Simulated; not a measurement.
A set of 12 reactions (ligand exchange), with CCSD(T)/CBS values in kJ/mol:

```csv
reaction,ΔE
`BC(=C)O[SiH2]F` + `N=C(N)F` → `BNC(=N)F` + `C=CO[SiH2]F`,-102.5
`BN([SiH3])[SiH2]C` + `NB[SeH]` → `NB[Se][SiH3]` + `BN[SiH2]C`,-17.1
`BSC#C` + `N=C(O)[SiH3]` → `B/N=C(/O)[SiH3]` + `C#CS`,-45.4
`C[SiH](F)[SiH2]S` + H₂Se → `S[SiH2][SeH]` + `C[SiH2]F`,-74.1
`[F][Sn]([F])([F])[GeH3]` + `O[AsH2]` → `O[AsH][GeH3]` + `[F][SnH]([F])[F]`,36.0
`N[CH]([SiH3])[GeH3]` + `[OH][Ge][F]` → `[F][Ge][O][SiH3]` + `N[CH2][GeH3]`,-100.2
`BN[SiH2]C=C` + `OCO[SiH3]` → `BOCO[SiH3]` + `C=C[SiH2]N`,-4.9
`[Cl][GeH2][Br]` + HI → `[Cl][GeH2][I]` + HBr,-3.8
`CO[SiH2][S][GeH3]` + `CO[SiH2]S` → `CO[SiH2]S[SiH2]OC` + `[SH][GeH3]`,-0.2
`BN([SiH3])[SiH2]C` + `[NH2][AlH2]` → `C[SiH2][NH][AlH2]` + `BN[SiH3]`,-8.3
`N[CH]([SiH3])[GeH3]` + `C[SiH2]O` → `C[SiH2][O][GeH3]` + `NC[SiH3]`,-48.2
`O[SiH2]C[Si](O)(F)F` + `FBS` → `O[SiH2]SBF` + `C[Si](O)(F)F`,-48.3
```

Program: an electronic-structure code. Geometries: PBE0-D4/def2-TZVP. ΔE: electronic, gas phase. CCSD(T)/CBS is the MP2 limit (def2-TZVPP, def2-QZVPP) plus CCSD(T) − MP2 in def2-TZVPP, frozen cores. This one scheme is used for every species. DFT in def2-TZVPP. B3LYP here is the variant with VWN-RPA as its local correlation; programs differ in this. Elements past krypton have def2 core potentials. For As, Br, Ge, I, Se, Sn outer-core shells are correlated without core-valence functions, which leaves a few kJ/mol of doubt a bond. Scalar relativity is left out up to krypton. One conformer a species, not always the lowest.

(1) Give the mean, mean absolute and largest difference (level minus CCSD(T)/CBS, kJ/mol) for: PBE0-D4, B2PLYP, PBE, r2SCAN, PBE0, B3LYP, HF/def2-TZVPP, MP2/def2-TZVPP, SCS-MP2/def2-TZVPP, CCSD/def2-TZVPP, MP2/def2-QZVPP, SCS-MP2/def2-QZVPP, HF/CBS(def2), CCSD/CBS(def2). (Best estimate.)

The largest T1 diagnostic in the set is 0.015, for `B/N=C(/O)[SiH3]` (customary mark 0.02).

CCSD(T)/CBS is a level of theory with its own doubt, and the functionals carry their triple-zeta basis error, so these figures describe this set and don't rank the functionals.

Results:

(1) The calculation gave: 
```csv
level,mean,mean absolute,largest
PBE0-D4,1.8,4.0,9.6
B2PLYP,-3.3,4.1,-13.9
PBE,1.8,5.4,-12.0
r2SCAN,0.1,3.1,6.6
PBE0,0.7,4.3,-9.1
B3LYP,-4.5,6.6,-27.5
HF/def2-TZVPP,-11.7,14.4,-58.0
MP2/def2-TZVPP,0.2,3.0,15.9
SCS-MP2/def2-TZVPP,-2.0,3.5,-10.0
CCSD/def2-TZVPP,-1.6,4.3,-12.0
MP2/def2-QZVPP,0.2,2.9,16.4
SCS-MP2/def2-QZVPP,-2.1,2.9,-8.6
HF/CBS(def2),-11.9,14.7,-57.1
CCSD/CBS(def2),-1.6,2.2,-11.6
```

Wall-clock times of runs on species here (2 to 17 atoms): PBE0-D4/def2-TZVPP single point (46 runs), 0.35 to 6.5 s each on 2 to 4 threads, plus one NVIDIA H100 GPU for 4 of the runs; MP2/def2-QZVPP single point (36 runs), 3.6 to 51 s each on 2 to 4 threads, plus one NVIDIA H100 GPU for 4 of the runs; PBE0-D4/def2-TZVP relaxation (46 runs), 2 s to 2.8 min each on 2 to 4 threads, plus one NVIDIA H100 GPU for 5 of the runs; PBE0-D4/def2-TZVP vibrational analysis (36 runs), 3.5 s to 5.3 min each on 2 to 4 threads, plus one NVIDIA H100 GPU for 2 of the runs. They ran on various AMD EPYC, Arm Neoverse and Intel Xeon processors (where recorded). Some hosts and some GPUs were shared, so the times are rough. The program was a development build.
